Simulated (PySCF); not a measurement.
## Substituent effects on chemical shifts

Parent skeleton `[cH:1]1[cH:2][c:3]2[s:4][cH:5][cH:6][c:7]2[nH:8]1`; one hydrogen on atom 5 is replaced by X. Hydrogens on one atom are averaged.

One computed conformer, no solvent model, averaged over atoms made equivalent by symmetry, fast rotation or ring inversion, non-relativistic. GIAO PBE0/pcSseg-1 shieldings; GFN2-xTB geometry; PySCF 2.14.0 with density-fitted response routines.

δ = σ(ref) − σ, references computed at the same level: TMS for ¹³C and ¹H; ³³S against CS2; ¹⁵N against NH3.

Parent (X = H): C1 124.0, C2 106.8, C3 134.1, S4 136.6, C5 131.6, C6 113.3, C7 141.1, N8 149.9, H(C1) 6.90 ppm. Effects are Δδ = δ(X) − δ(H), positive for deshielding.

Four derivatives gave (Δδ, ppm):
| compound | C1 | C2 | C3 | S4 | C5 | C6 | C7 | N8 | H(C1) |
| --- | --- | --- | --- | --- | --- | --- | --- | --- | --- |
| 1 | +1.0 | +0.4 | -0.9 | -13.2 | +21.2 | +1.1 | -0.2 | +1.1 | -0.05 |
| 2 | +6.6 | +1.3 | +8.4 | +4.7 | +21.2 | +9.1 | +0.1 | +2.1 | +0.26 |
| 3 | -4.9 | -0.2 | -13.9 | -16.6 | +41.1 | -22.5 | -5.9 | +0.6 | -0.25 |
| 4 | +0.0 | +0.3 | +0.8 | +11.7 | +22.4 | -0.8 | -0.2 | +0.3 | +0.00 |

**Question.** Their substituents are CH2OH, CHO, OH, vinyl. Which is which?

**Answer.** 1: X = vinyl (C=Cc1cc2[nH]ccc2s1); 2: X = CHO (O=Cc1cc2[nH]ccc2s1); 3: X = OH (Oc1cc2[nH]ccc2s1); 4: X = CH2OH (OCc1cc2[nH]ccc2s1).

Experimental scales use liquid or dissolved standards, which lie at an offset from isolated NH3 (liquid NH3: subtract about 20 ppm). Unscaled 15N shifts of sp2 nitrogen come out 20 to 40 ppm too high even then.

Time and hardware: 5 timed runs behind this (PBE0/pcSseg-1 NMR shielding; inputs of 13 to 17 atoms) took 18 to 40 s of wall time each (median 35 s), on one thread of Arm Neoverse V2 (where recorded). Some hosts were shared with other jobs.
